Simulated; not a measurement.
Ru(C5H4SiH3)2 (C₁₀H₁₄RuSi₂). The state is a triplet with charge 0. Geometry PBE-D4/def2-SVP; atoms count from 1.

```xyz
27

Ru    0.001    0.001    0.002
C    -1.054    2.202   -0.625
Si   -0.487    3.396   -1.942
C    -1.892    1.042   -0.800
C    -2.121    0.401    0.477
C    -1.292    1.071    1.439
C    -0.572    2.108    0.731
H     0.911    3.868   -1.640
H    -1.370    4.617   -2.026
H    -0.512    2.725   -3.290
H    -2.390    0.757   -1.737
H    -2.830   -0.414    0.668
H    -1.238    0.874    2.517
H     0.140    2.802    1.199
C     1.052   -2.204    0.622
Si    0.481   -3.401    1.934
C     0.577   -2.105   -0.735
C     1.300   -1.065   -1.436
C     2.124   -0.398   -0.467
C     1.888   -1.044    0.807
H     0.481   -2.728    3.282
H     1.375   -4.612    2.032
H    -0.908   -3.888    1.615
H    -0.132   -2.797   -1.209
H     1.251   -0.863   -2.514
H     2.834    0.417   -0.652
H     2.382   -0.762    1.747
```

In the def2 sets Ru takes a core potential; there is no spin–orbit coupling. At PBE0-D4/def2-SVP a singlet of charge 0 lies 2.55 eV below the triplet, each at its own geometry.

(1) Estimate the Mulliken populations from the PBE0/def2-SVP orbitals of the program.

(2) Where does the spin sit?

(3) And the Mayer bond orders between bonded heavy atoms (over 0.3)?

## Answers

(1) 
| atom | charge (e) | spin (α − β) | d electrons |
| --- | --- | --- | --- |
| Ru1 | -0.15 | 1.68 | 7.05 |
| C2 | -0.17 | 0.29 | – |
| Si3 | 0.41 | -0.01 | – |
| C4 | -0.06 | -0.09 | – |
| C5 | -0.02 | 0.02 | – |
| C6 | -0.02 | 0.01 | – |
| C7 | -0.06 | -0.09 | – |
| H8 | -0.08 | 0.00 | – |
| H9 | -0.07 | 0.02 | – |
| H10 | -0.08 | 0.00 | – |
| H11 | 0.06 | 0.00 | – |
| H12 | 0.06 | 0.00 | – |
| H13 | 0.06 | 0.00 | – |
| H14 | 0.06 | 0.00 | – |
| C15 | -0.17 | 0.29 | – |
| Si16 | 0.41 | -0.01 | – |
| C17 | -0.06 | -0.09 | – |
| C18 | -0.02 | 0.02 | – |
| C19 | -0.02 | 0.01 | – |
| C20 | -0.06 | -0.09 | – |
| H21 | -0.08 | 0.00 | – |
| H22 | -0.07 | 0.02 | – |
| H23 | -0.08 | 0.00 | – |
| H24 | 0.06 | 0.00 | – |
| H25 | 0.06 | 0.00 | – |
| H26 | 0.06 | 0.00 | – |
| H27 | 0.06 | 0.00 | – |
Mulliken values and Mayer orders depend strongly on the basis.

(2) Summed by element: Ru 1.68, C 0.28, Si -0.02, H 0.05, of 2 unpaired in all. Largest on single atoms: Ru1 1.68, C15 0.29, C2 0.29.

(3) Ru1–C4 0.43 (2.30 Å); Ru1–C5 0.47 (2.21 Å); Ru1–C6 0.47 (2.21 Å); Ru1–C7 0.43 (2.30 Å); Ru1–C17 0.43 (2.30 Å); Ru1–C18 0.47 (2.21 Å); Ru1–C19 0.47 (2.21 Å); Ru1–C20 0.43 (2.30 Å); C2–Si3 0.97 (1.87 Å); C2–C4 1.17 (1.44 Å); C2–C7 1.17 (1.44 Å); C4–C5 1.11 (1.45 Å); C5–C6 1.12 (1.44 Å); C6–C7 1.11 (1.45 Å); C15–Si16 0.97 (1.87 Å); C15–C17 1.17 (1.44 Å); C15–C20 1.17 (1.44 Å); C17–C18 1.11 (1.45 Å); C18–C19 1.12 (1.44 Å); C19–C20 1.11 (1.45 Å).
